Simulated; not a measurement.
Species: Bk+. Configuration: [Rn] 5f9 7p1 (not the ground configuration).

All-electron calculation, scalar-relativistic Kohn-Sham, PBE, spin-polarised, spherical densities, finite nucleus; open shells are filled with parallel spins first (spin-orbit coupling, left out, can overturn this in heavy ions); Fermi nuclear charge, rms radius 5.82 fm (estimated from 0.836 A^(1/3) + 0.57 fm). Program: a radial shooting solver on a logarithmic mesh with Libxc functionals.

Energy parts (hartree):
total: -32047.8615
kinetic: 38540.4375
electron-nucleus: -81883.7158
Hartree: 11815.1999
exchange-correlation: -519.7831

Orbitals (lengths in bohr, moments of r in powers of bohr; <r^-3> diverges for s and p1/2; r(max) is where P^2 peaks; r(90%) holds 90 % of the orbital's charge):
orbital,occ.,eigenvalue (hartree),r(90%),<r^-3>,<r^4>,r(max)
1s up,1,-4853.336,0.0235,-,1.471e-07,0.007360
1s down,1,-4853.336,0.0235,-,1.471e-07,0.007360
2s up,1,-926.6241,0.0828,-,0.00001960,0.04444
2s down,1,-926.6234,0.0828,-,0.00001960,0.04444
2p up,3,-755.1369,0.0819,59690,0.00001887,0.03857
2p down,3,-755.1362,0.0819,59690,0.00001887,0.03857
3s up,1,-238.1131,0.201,-,0.0006891,0.1262
3s down,1,-238.0912,0.201,-,0.0006890,0.1262
3p up,3,-191.0835,0.212,14780,0.0008569,0.1303
3p down,3,-191.0603,0.212,14790,0.0008568,0.1303
3d up,5,-153.4613,0.200,1561,0.0006666,0.1068
3d down,5,-153.4431,0.200,1561,0.0006665,0.1068
4s up,1,-62.70424,0.420,-,0.01354,0.2803
4s down,1,-62.69022,0.420,-,0.01354,0.2803
4p up,3,-47.36793,0.460,3999,0.01932,0.3021
4p down,3,-47.35639,0.460,3998,0.01931,0.3021
4d up,5,-33.05175,0.487,389.0,0.02389,0.3047
4d down,5,-33.03886,0.487,388.9,0.02387,0.3047
4f up,7,-18.30316,0.495,88.89,0.02529,0.2619
4f down,7,-18.28230,0.494,88.87,0.02523,0.2620
5s up,1,-14.45451,0.848,-,0.2289,0.5746
5s down,1,-14.38655,0.846,-,0.2272,0.5740
5p up,3,-9.60216,0.966,999.3,0.3840,0.6413
5p down,3,-9.51400,0.964,1006,0.3809,0.6403
5d up,5,-4.79799,1.15,80.76,0.7572,0.7182
5d down,5,-4.69264,1.15,81.44,0.7535,0.7165
6s up,1,-2.33453,1.89,-,5.567,1.211
6s down,1,-2.23525,1.90,-,5.766,1.215
6p up,3,-1.20113,2.41,152.6,14.84,1.466
6p down,3,-1.12796,2.45,145.8,15.83,1.479
5f up,7,-0.47008,1.97,8.911,7.860,0.8977
5f down,2,-0.36717,2.07,8.650,10.02,0.8968
7p up,1,-0.23009,7.00,13.32,1027,4.375
7p down,0,-0.19093,6.82,14.97,946.0,4.250

The highest occupied level is 7p up at -6.261 eV. The density falls to 0.001 e/bohr^3 at r = 4.77 bohr. The spin density at the nucleus is -16.50 e/bohr^3 (1s -0.15, 2s -2.34, 3s -18.27, 4s 17.58, 5s -66.47, 6s 53.15). The electron density at the nucleus is 1.055e+07 e/bohr^3 (large components only). Summed over all electrons, <r^2> = 81.56 bohr^2, which gives a Langevin (diamagnetic) susceptibility term of -64.6 x 10^-6 cm^3/mol.

Cost: the calculation behind this needed 0.49 s (wall time) on one thread (processor not recorded).
